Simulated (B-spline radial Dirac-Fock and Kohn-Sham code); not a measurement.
# Binding energies of Bk⁷⁰⁺

System: the Bk⁷⁰⁺ ion, configuration [Ar] 3d9; nuclear rms radius 5.8153 fm (A = 247).

These are calculated numbers from a radial B-spline solver; the model is Dirac-Fock (average of configuration) total-energy differences with a finite nucleus, the Breit interaction including its frequency dependence, and self-energy and vacuum-polarisation corrections. The model has no electron correlation. Energies are counted from the vacuum level.

All terms are in eV, carry their sign (relaxation lowers the binding energy) and add up to the binding energy; ⟨r⟩ is the mean radius of the orbital in the initial state.

```
  subshell  −ε (Koopmans)  relaxation    Gaunt  retardation  self-energy  vacuum polarisation  binding energy  ⟨r⟩ (bohr)
    K (1s)       137505.9      -58.74  -635.07        60.71      -425.66               115.18        136562.3       0.013
   L1 (2s)        30281.7      -19.93   -81.22         6.42       -73.01                19.20         30133.1       0.052
L2 (2p1/2)        29424.7      -25.02  -135.07        11.99        -8.84                 2.82         29270.5       0.042
L3 (2p3/2)        24386.8      -19.18   -83.36        20.30        -7.23                -0.47         24296.9       0.052
   M1 (3s)        11113.0       -3.06   -19.23         1.76       -18.23                 4.80               ?       0.133
M2 (3p1/2)        10738.9       -3.88   -30.68         2.47        -2.93                 0.83         10704.7       0.124
M3 (3p3/2)         9483.2       -2.70   -18.93         4.83        -2.33                -0.12          9463.9       0.141
 M4,5 (3d)         8792.2       -3.76   -12.26         1.75         0.34                -0.13          8778.2       0.126
```

Question: Which binding energy belongs in the row of M1 (3s)?

Answer: 11079.0 eV, the sum of the terms in that row (to rounding).

For the deepest level, K (1s), the Breit terms make up -0.421 % of the binding energy, QED -0.227 % and orbital relaxation -0.043 %.

Spin-orbit splittings: 2p 4973.6 eV, 3p 1240.8 eV.

Going to the tabulated ground configuration of the next ion removes an electron from M4,5 (3d), computed at 8778.2 eV. NIST lists 8670 ± 60 eV as the ionisation energy of this species (theoretical), -108.16 eV from the computed value. Where a p, d or f shell is open in either ion the computed value averages over both j values and all terms, while the table refers to the lowest levels; that difference holds spin-orbit splitting (largest in heavy or highly charged ions), term energies where several electrons share open shells, and correlation, and it can reach 10 % or more.
